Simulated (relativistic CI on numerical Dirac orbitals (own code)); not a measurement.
# Inner-shell lines of Hf⁴¹⁺

Method of calculation: Dirac-Coulomb-Breit CI, orbitals from a KLI potential per configuration, QED by a radiative potential, valence Slater integrals scaled by 0.9 (own radial code, finite nucleus).

CI space (outside the closed core 1s2 2s2 3s2 3p6 3d10): 2p6 4s2 4p, 2p5 4s2 4p 4d, 2p5 4s2 4p 5s, 2p5 4s2 4p 5d, 2p6 4s 4p2, 2p5 4s 4p2 5s. Levels of other configurations are missing.

The table holds the strongest lines. The upper levels have an inner-shell vacancy. Auger decay, open to those above the ionisation limit, is not computed, and radiative decays to configurations outside the model are missing too. Absolute energies can be off by a few tenths of a per cent, and at this charge the scaling can make term splittings too narrow, so close lines can change order. LS names give the leading component, which can be well under half, for lower levels too. Brackets number the levels in order of energy.

```csv
λ (Å),Upper,Lower,A (s⁻¹),gA (s⁻¹)
1.27611,2p5 4s2 4p 4d 2D_5/2 [40],2p6 4s2 4p 2P°_3/2 [2],6.57e+13,3.94e+14
1.27494,2p5 4s2 4p 4d 2D_5/2 [45],2p6 4s2 4p 2P°_3/2 [2],3.56e+14,2.14e+15
1.27478,2p5 4s2 4p 4d 2P_1/2 [24],2p6 4s2 4p 2P°_1/2 [1],5.18e+14,1.04e+15
1.27472,2p5 4s2 4p 4d 2D_3/2 [25],2p6 4s2 4p 2P°_1/2 [1],4.98e+14,1.99e+15
1.27389,2p5 4s2 4p 4d 2D_5/2 [49],2p6 4s2 4p 2P°_3/2 [2],7.13e+13,4.28e+14
1.27376,2p5 4s2 4p 4d 2P_3/2 [50],2p6 4s2 4p 2P°_3/2 [2],2.91e+14,1.16e+15
1.27362,2p5 4s2 4p 4d 2S_1/2 [51],2p6 4s2 4p 2P°_3/2 [2],3.85e+14,7.71e+14
1.1901,2p5 4s2 4p 5d 2P_1/2 [86],2p6 4s2 4p 2P°_1/2 [1],2.35e+14,4.71e+14
1.19008,2p5 4s2 4p 5d 2D_3/2 [87],2p6 4s2 4p 2P°_1/2 [1],2.34e+14,9.35e+14
1.18994,2p5 4s2 4p 5d 2D_5/2 [129],2p6 4s2 4p 2P°_3/2 [2],1.17e+14,7.04e+14
1.18987,2p5 4s2 4p 5d 2P_3/2 [131],2p6 4s2 4p 2P°_3/2 [2],2.09e+14,8.36e+14
1.18972,2p5 4s2 4p 5d 2D_5/2 [134],2p6 4s2 4p 2P°_3/2 [2],7.37e+13,4.42e+14
1.18967,2p5 4s2 4p 5d 2S_1/2 [135],2p6 4s2 4p 2P°_3/2 [2],2.13e+14,4.26e+14
1.13934,2p5 4s2 4p 4d 2D_3/2 [156],2p6 4s2 4p 2P°_1/2 [1],3.20e+14,1.28e+15
1.13866,2p5 4s2 4p 4d 4D_3/2 [167],2p6 4s2 4p 2P°_3/2 [2],2.39e+14,9.57e+14
1.13846,2p5 4s2 4p 4d 4P_1/2 [168],2p6 4s2 4p 2P°_3/2 [2],3.15e+14,6.31e+14
1.13845,2p5 4s2 4p 4d 2D_5/2 [169],2p6 4s2 4p 2P°_3/2 [2],2.72e+14,1.63e+15
1.13823,2p5 4s2 4p 4d 2P_1/2 [157],2p6 4s2 4p 2P°_1/2 [1],3.22e+14,6.44e+14
1.06944,2p5 4s2 4p 5d 2D_3/2 [215],2p6 4s2 4p 2P°_3/2 [2],1.09e+14,4.36e+14
1.06939,2p5 4s2 4p 5d 2D_5/2 [216],2p6 4s2 4p 2P°_3/2 [2],1.36e+14,8.19e+14
```

The calculation behind this took 0.32 s on one thread (processor not recorded).
